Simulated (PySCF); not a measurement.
Species: trans-Ti(NCMe)2F4, C4H6F4N2Ti (singlet state).
Cartesian coordinates in Å at the PBE0-D3(BJ)/def2-SVP level; atoms count from 1:
```xyz
17
C4H6F4N2Ti angstrom
Ti     0.106   -0.014    0.004
N      0.089   -0.006    2.252
C      0.027    0.000    3.401
C     -0.049    0.008    4.846
H      0.448    0.906    5.239
H      0.450   -0.885    5.249
H     -1.101    0.008    5.165
N      0.051   -0.011   -2.245
C     -0.017    0.000   -3.393
C     -0.101    0.011   -4.838
H     -0.736   -0.818   -5.181
H      0.904   -0.104   -5.268
H     -0.531    0.963   -5.180
F      1.844   -0.012    0.381
F     -1.635   -0.020    0.377
F      0.106    1.726   -0.371
F      0.115   -1.753   -0.375
```

Lines to be assigned: C 1s: 293.20 (area 2), 293.36 (area 2) eV; N 1s: 406.14 eV; F 1s: 689.52 eV; Ti 2p3/2: 464.17 eV.

Level of theory: PySCF, delta-SCF UKS SCAN, pcX-2 on the ionised atom (unc-x2c-TZVPall on a metal), pcseg-1 elsewhere, spin-free X2C. Isolated species at its PBE0-D3(BJ)/def2-SVP geometry, gas phase. Metal 2p energies of this one-determinant scheme are less reliable than its 1s energies.

Assign the C 1s lines to atoms.

293.20 eV: C4/C10 (carbon bonded to C and 3 H); 293.36 eV: C3/C9 (carbon bonded to C and N). The 2 C 1s values lie within 0.16 eV of each other; Gaussian lines of 0.5 eV full width would blend them into one maximum.

Bonded neighbours of each site: Ti1: 4 F and 2 N; N2/N8: C and Ti; C3/C9: N and C; C4/C10: C and 3 H; F14/F15/F16/F17: Ti.

Give the binding energy of C 1s of C3/C9 in hartree and in kJ/mol.

293.36 eV = 10.7808 Eh = 28305 kJ/mol.

Topologically equivalent atoms share the value of their first member; where this conformer doesn't relate them by symmetry, their own values could differ. 2p3/2 and 2p1/2 are the ΔSCF energy of one spin-free 2p hole plus the eigenvalues of a spin–orbit and ligand-field matrix of the shell. 2p1/2 minus 2p3/2 (ligand field included): Ti 5.71 eV. Satellites of the metal's 2p lines aren't described.

Timing: the PySCF run behind this (17 atoms in its input) took 73 s of wall time on 2 threads of Intel Xeon 6975P-C, with a peak memory of 1.5 GiB. The host was shared, so the time is rough.
